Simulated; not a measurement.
Program: an electronic-structure code. Geometries: PBE0-D4/def2-TZVP. ΔE: electronic, gas phase. CBS: MP2 limit from def2 TZ/QZ plus the TZ coupled-cluster correction, frozen cores. Functionals use def2-TZVPP. B3LYP here is the variant with VWN-RPA as its local correlation; programs differ in this. Each species was taken in one conformer, which may not be the lowest.

Reaction (ligand exchange at the Si–S bond): `C=NCS[SiH3]` + `O[CH2][AlH][Cl]` → `[SiH3]O[CH2][AlH][Cl]` + `C=NCS`

`C=NCS[SiH3]`:

Z-matrix (Å, degrees):
```
C
N 1 1.433
S 1 1.824 2 110.1
H 1 1.092 2 108.6 3 118.3
H 1 1.098 2 113.9 3 -119.6
C 2 1.258 1 118.4 3 117.4
Si 3 2.140 1 98.5 2 41.0
H 6 1.089 2 119.2 1 -179.2
H 6 1.098 2 123.1 1 0.6
H 7 1.482 3 114.0 1 -76.4
H 7 1.485 3 110.7 1 48.5
H 7 1.486 3 103.2 1 165.9
```

`O[CH2][AlH][Cl]`:

Cartesian coordinates in Å:
```
O -0.835 -0.619 -1.335
C -0.134 0.458 -0.730
Al 0.604 0.090 1.050
Cl -0.047 -1.753 1.842
H -1.051 -1.275 -0.667
H -0.781 1.349 -0.675
H 0.686 0.751 -1.400
H 1.559 0.998 1.915
```

`[SiH3]O[CH2][AlH][Cl]`:

Cartesian coordinates in Å:
```
Si 1.260 -0.147 -0.966
O -0.064 0.763 -1.222
C -1.195 0.397 -0.389
Al -0.498 0.063 1.453
Cl -0.956 -1.775 2.385
H 1.209 -1.508 -1.553
H 1.276 -0.382 0.552
H 2.488 0.578 -1.350
H -1.891 1.240 -0.420
H -1.715 -0.459 -0.832
H 0.085 1.229 2.344
```

`C=NCS`:

Cartesian coordinates in Å:
```
C -0.907 1.280 0.195
N -0.087 0.440 0.649
C 0.081 -0.787 -0.080
S 1.738 -0.915 -0.799
H -1.491 1.118 -0.721
H -1.052 2.221 0.723
H -0.077 -1.625 0.600
H -0.606 -0.889 -0.932
H 2.400 -0.843 0.366
```

Q: Is it downhill or uphill in electronic energy at CCSD(T)/CBS, and by how much? (An estimate is asked.)

A: Computed: Downhill: ΔE = -0.40 eV.

Q: What do these levels give: r2SCAN-D4, PBE0-D4, B3LYP-D4, ωB97M-V, B2PLYP, MP2/def2-TZVPP, SCS-MP2/def2-TZVPP, CCSD/def2-TZVPP, CCSD(T)/def2-TZVPP, HF/def2-QZVPP, SCS-MP2/def2-QZVPP, CCSD/CBS(def2)? (An estimate is asked.)

A: Computed: r2SCAN-D4 -0.39, PBE0-D4 -0.31, B3LYP-D4 -0.38, ωB97M-V -0.39, B2PLYP -0.41, MP2/def2-TZVPP -0.40, SCS-MP2/def2-TZVPP -0.45, CCSD/def2-TZVPP -0.44, CCSD(T)/def2-TZVPP -0.43, HF/def2-QZVPP -0.49, SCS-MP2/def2-QZVPP -0.43, CCSD/CBS(def2) -0.41 eV.

Largest T1 diagnostic among the species: 0.012.

In def2-TZVPP, CCSD(T) changes the Hartree–Fock value by +0.04 eV (the triples alone add +0.01 eV) and MP2 changes it by +0.07 eV.

Wall times of runs on species here (8 to 12 atoms): PBE0-D4/def2-TZVPP single point (4 runs), 2.6 to 4.4 s each; r2SCAN-D4/def2-TZVPP single point (4 runs), 3.9 to 6 s each; B97M-V/def2-TZVPP single point (3 runs), 7 to 11 s each; MP2/def2-QZVPP single point (4 runs), 15 to 35 s each; PBE0-D4/def2-TZVP relaxation (4 runs), 22 to 69 s each; CCSD(T)/def2-TZVPP single point (4 runs), 38 s to 2.5 min each. They ran on 2 to 4 threads of various Arm Neoverse and Intel Xeon processors (where recorded). Some hosts were shared, so the times are rough. The program was a development build.
